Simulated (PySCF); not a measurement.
## CH7FGeOSi

The system: CH7FGeOSi, a small molecule; neutral, singlet. The structure, one conformer, was relaxed in the gas phase by PBE0-D3(BJ)/def2-SVP. No frequency run checks that it is a minimum.

SMILES: O[C](F)([SiH3])[GeH3]

```
atom   x (Å)   y (Å)   z (Å)
  C1   0.376  -0.086   0.433
 Si2  -1.016  -1.303  -0.073
 Ge3   0.729   1.407  -0.832
  O4   0.150   0.506   1.661
  F5   1.553  -0.850   0.486
  H6  -1.200  -2.248   1.074
  H7  -2.285  -0.549  -0.297
  H8  -0.641  -2.053  -1.305
  H9  -0.558   2.224  -1.030
 H10   1.181   0.815  -2.178
 H11   1.838   2.278  -0.228
 H12  -0.089  -0.172   2.308
```

Shieldings: GIAO PBE0/pcSseg-1. Shifts are against computed references at the same level: C TMS (σ 184.4 ppm), H TMS (σ 31.27 ppm), Si TMS (σ 352.0 ppm). Core levels by delta-SCF with SCAN, pcX-2 on the ionised atom and pcseg-1 elsewhere, spin-free X2C (2p3/2 is the spin-free 2p value less a third of a first-order spin-orbit splitting); from the vacuum level, for chosen atoms.

Q: Give the shieldings and core levels atom by atom.

A: 
```csv
atoms,bonded to,σ (ppm),δ (ppm),core level (eV)
C1,1 F + 1 Ge + 1 O + 1 Si,66.7,117.7,1s 293.41
Si2,1 C + 3 H,415.2,-63.2,2p3/2 107.03
Ge3,1 C + 3 H,1552.7,-,-
O4,1 C + 1 H,219.1,-,1s 539.43
F5,1 C,312.8,-,1s 692.00
H6 H7 H8,1 Si,27.30,3.97,-
H9 H10 H11,1 Ge,27.15,4.12,-
H12,1 O,28.81,2.46,-
```

Values are those of this one static structure, with the three H of a rotating XH3 group averaged; atoms that internal rotation interchanges would show their mean in an NMR spectrum.

Q: By CAM-B3LYP/def2-SVPD (TDDFT singlets, Tamm-Dancoff triplets, ionisation by delta-SCF), where does absorption start, and what does vertical ionisation take?

A: The lowest singlet lies at 6.65 eV (f 0.022), the strongest of the first 6 at 7.61 eV (f 0.307), the lowest triplet at 6.29 eV; vertical ionisation takes 9.85 eV.

Shieldings and excitations lack spin-orbit coupling, which matters at and next to atoms heavier than Zn.

Time and hardware: 3 timed runs behind this (inputs of 12 atoms) took 18 to 56 s of wall time each, on one thread of Arm Neoverse V1. Among them: PBE0/pcSseg-1 NMR shielding, 18 s; TDDFT CAM-B3LYP/def2-SVPD, 56 s. This isn't a like-for-like benchmark. The hosts were shared, so the times are rough.
